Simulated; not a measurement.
All-electron atom: Es44+ in [Kr] 4d10 4f9. All-electron calculation, scalar-relativistic Kohn-Sham, LDA (Slater exchange, VWN5 correlation), spin-polarised, spherical densities, finite nucleus; open shells are filled with parallel spins first (spin-orbit coupling, left out, can overturn this in heavy ions); Fermi nuclear charge, rms radius 5.85 fm (estimated from 0.836 A^(1/3) + 0.57 fm). Program: a radial shooting solver on a logarithmic mesh with Libxc functionals.

Radial electron density D(r) = 4 pi r^2 rho(r):

```
   r/bohr * D(r) (the largest magnitude, 198, reaches the edge; | marks zero)
0.0009274 |       *
 0.001046 |         *
 0.001179 |          *
 0.001329 |            *
 0.001499 |             *
  0.00169 |               *
 0.001905 |                 *
 0.002148 |                    *
 0.002422 |                      *
 0.002731 |                         *
 0.003079 |                           *
 0.003472 |                              *
 0.003914 |                                *
 0.004413 |                                   *
 0.004976 |                                     *
  0.00561 |                                      *
 0.006326 |                                       *
 0.007132 |                                        *
 0.008042 |                                        *
 0.009067 |                                       *
  0.01022 |                                      *
  0.01153 |                                    *
    0.013 |                                   *
  0.01465 |                                  *
  0.01652 |                                  *
  0.01863 |                                    *
    0.021 |                                      *
  0.02368 |                                          *
   0.0267 |                                              *
   0.0301 |                                                  *
  0.03394 |                                                     *
  0.03827 |                                                      *
  0.04315 |                                                     *
  0.04865 |                                                  *
  0.05485 |                                              *
  0.06185 |                                           *
  0.06973 |                                           *
  0.07862 |                                            *
  0.08864 |                                                *
  0.09995 |                                                   *
   0.1127 |                                                   *
   0.1271 |                                                *
   0.1433 |                                         *
   0.1615 |                                  *
   0.1821 |                              *
   0.2053 |                             *
   0.2315 |                               *
    0.261 |                                 *
   0.2943 |                               *
   0.3318 |                          *
   0.3741 |                  *
   0.4218 |          *
   0.4756 |     *
   0.5363 | *
   0.6046 |*
   0.6817 *
   0.7686 *
   0.8667 *
   0.9771 *
```

D(r) has 4 maxima, at r = 0.00736, 0.0380, 0.107, 0.263 bohr, and minima at 0.0154, 0.0675, 0.196 bohr, inside which lie 1.82, 10.76, 30.39 electrons.

The calculation behind this needed 0.24 s of wall time on one thread (processor not recorded).
